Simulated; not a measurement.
# Telling isomers of BFH3NS apart by their spectra

These gas-phase data were calculated for one isomer of BFH3NS at PBE0-D3(BJ)/def2-SVP (harmonic, unscaled wavenumbers; equilibrium rotational constants with average atomic masses):

* rotational constants: 9.527, 4.443, 3.03 GHz
* all wavenumbers above 1500 cm⁻¹: 3766, 3649, 2731, 1597

Candidates:

(1) `NB(F)S`, a singlet
(2) `FBNS`, a singlet
(3) `[NH3+][B-](F)=S`, a singlet

Task: Assign the data to one candidate and say why.

Result: Candidate (1). The band at 2731 cm⁻¹ lies where the S–H stretch is expected; (3) has no mode between 2500 and 2800 cm⁻¹. 2 modes lie between 3250 and 3800 cm⁻¹, one for each N–H bond, while (2) has 1.

The same quantities for all candidates:

|  | rotational constants (GHz) | wavenumbers above 1500 cm⁻¹ | E above the lowest, PBE0-D3(BJ)/def2-SVP (kcal/mol) |
| --- | --- | --- | --- |
| (1) | 9.527, 4.443, 3.03 | 3766, 3649, 2731, 1597 | 0.0 |
| (2) | 43.73, 2.444, 2.352 | 3610, 2676, 2644 | 41.5 |
| (3) | 9.216, 4.321, 2.99 | 3591, 3570, 3446, 1607, 1590 | 24.3 |

Harmonic stretches to hydrogen usually lie a few per cent above observed fundamentals. Each candidate is one conformer. Programs: an electronic-structure code.

Run times: 6 timed runs behind this (inputs of 7 atoms) took 14 to 69 s of wall time each (median 44 s), on one thread of Arm Neoverse V1. Launch command: `dft run input.yaml --threads 1 --pin off --max-ram 2610MiB --events-out events.jsonl --progress --plain --runs-dir runs`. The hosts were shared, so the times are rough. The program was a development build.
